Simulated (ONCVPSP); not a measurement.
# Before and after: ONCV potential for astatine

astatine (At), optimised norm-conserving Vanderbilt (ONCV), made with ONCVPSP 4.0.1 (PBEsol, scalar-relativistic). Core [Xe] 4f14 5d10, reference 6s2 6p5. Waves: 6s: rc 1.85 bohr, ncon 3, nbas 8, qcut 3.5 1/bohr, local; 6p: rc 2.25 bohr, ncon 4, nbas 8, qcut 3.9 1/bohr, 1 projector. Local part: the s channel. Core correction: Teter function, fcfact 4, rcfact 1.25.

All-electron outer shells of the reference configuration (PBEsol, scalar-relativistic, ld1.x):

```tsv
shell	level (eV)	outermost node (bohr)	outermost maximum (bohr)
5p	-116.78	0.46	0.81
5d	-39.60	0.49	0.97
6s	-19.43	0.93	1.70
6p	-6.69	1.07	2.16
```

Change: p: qcut 5.6.

Cutoffs: the cutoffs (Ha) at which the residual kinetic energy of the hardest occupied pseudo-wave falls to 1 and 0.1 mHa per electron; they do not see the model core or the augmentation charge, which bear on the density cutoff. Errors are all-electron minus pseudo energies relative to the spin-unpolarised reference configuration.

Problem. How do hardness, ghosts and transferability respond?

Solution. The potential gets neither clearly harder nor softer (21 Ha and 59 Ha → 21 Ha and 59 Ha); the s channel sets the loose cutoff, while the largest relative change is in p, which becomes harder; of the 4 tests that both files solve, the error grows in 1 and shrinks in 0 by more than 15 % and 0.3 meV (median size 24.4 → 28.1 meV); neither file shows a bound ghost.

```tsv
quantity	base	changed
cutoff, loose	21 Ha	21 Ha
cutoff, tight	59 Ha	59 Ha
loose cutoff by channel	s 21 Ha, p 6.9 Ha	s 21 Ha, p 8.8 Ha
bound ghosts	none	none
GHOST(+) flags under 300 eV	none	none
error for 6s2 6p4, meV [ΔE 10.52 eV]	-6.1	-6.3
error for 6s2 6p3, meV [ΔE 29.28 eV]	-27	-27
error for 6s2 6p2, meV [ΔE 56.97 eV]	-88	-82
error for 6s1 6p6, meV [ΔE 12.90 eV]	-21	-29
s: phases at 1.88 bohr within 0.05 rad from the reference energy up to (Ha; the scan ends near 5)	1.4	1.4
p: phases at 2.28 bohr within 0.05 rad from the reference energy up to (Ha; the scan ends near 5)	1.7	1.8
rms error of d²Exc/dni dnj with the model core, mHa	2.07	2.01
```

Timing: two timed runs behind this took 2.7 s of wall time each, on one thread (processor not recorded).
